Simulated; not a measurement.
Reactions of CH5FGeOSi (`F[CH2][GeH]1[O][SiH2]1`).

Isolated molecules relaxed with PBE0-D4/def2-TZVP; ΔE leaves out vibrations. CCSD(T)/CBS adds triple-zeta CCSD(T) − MP2 to the extrapolated MP2 energy (def2 sets, frozen cores). This one scheme is used for every species. DFT in def2-TZVPP. For Ge outer-core shells are correlated without core-valence functions, which leaves a few kJ/mol of doubt a bond. Scalar relativity is left out up to krypton. Each species was taken in one conformer, which may not be the lowest.

```json
{"reaction": "`F[CH2][GeH]1[O][SiH2]1` + H₂O → `[OH][GeH]1[O][SiH2]1` + `CF`", "ωB97M-V (kJ/mol)": "-62", "B2PLYP (kJ/mol)": "-68", "r2SCAN-D4 (kJ/mol)": "-64", "ωB97X-V (kJ/mol)": "-65"}
{"reaction": "`F[CH2][GeH]1[O][SiH2]1` → `F[C@H]1O[Si@H]1[GeH3]`", "ωB97M-V (kJ/mol)": "58", "B2PLYP (kJ/mol)": "66", "r2SCAN-D4 (kJ/mol)": "56", "ωB97X-V (kJ/mol)": "55"}
{"reaction": "`F[CH2][GeH]1[O][SiH2]1` → `F[SiH]1[CH2][GeH2][O]1`", "ωB97M-V (kJ/mol)": "-365", "B2PLYP (kJ/mol)": "-359", "r2SCAN-D4 (kJ/mol)": "-353", "ωB97X-V (kJ/mol)": "-361"}
{"reaction": "`F[CH2][GeH]1[O][SiH2]1` + CH₃NH₂ → `CNCF` + `[O]1[SiH2][GeH2]1`", "ωB97M-V (kJ/mol)": "-12", "B2PLYP (kJ/mol)": "-12", "r2SCAN-D4 (kJ/mol)": "-13", "ωB97X-V (kJ/mol)": "-15"}
{"reaction": "`F[CH2][GeH]1[O][SiH2]1` + NH₃ → `[NH2][GeH]1[O][SiH2]1` + `CF`", "ωB97M-V (kJ/mol)": "-37", "B2PLYP (kJ/mol)": "-41", "r2SCAN-D4 (kJ/mol)": "-36", "ωB97X-V (kJ/mol)": "-39"}
```

(1) Give the CCSD(T)/CBS values in the same order. (An estimate is asked.)

Largest T1 diagnostic: 0.014, for `F[C@H]1O[Si@H]1[GeH3]`.

Results:

(1) The calculation gave: -59, 67, -369, -8, -39 kJ/mol.

Wall times of runs on species here (3 to 10 atoms): PBE0-D4/def2-TZVPP single point (11 runs), 0.2 to 4.7 s each; wB97X-V/def2-TZVPP single point (11 runs), 0.5 to 12 s each; PBE0-D4/def2-TZVP relaxation (11 runs), 0.8 to 77 s each; CCSD(T)/def2-TZVPP single point (11 runs), 0.3 s to 4.3 min each. They ran on 2 to 4 threads of various AMD EPYC, Arm Neoverse and Intel Xeon processors (where recorded). Some hosts were shared, and the program was a development build.
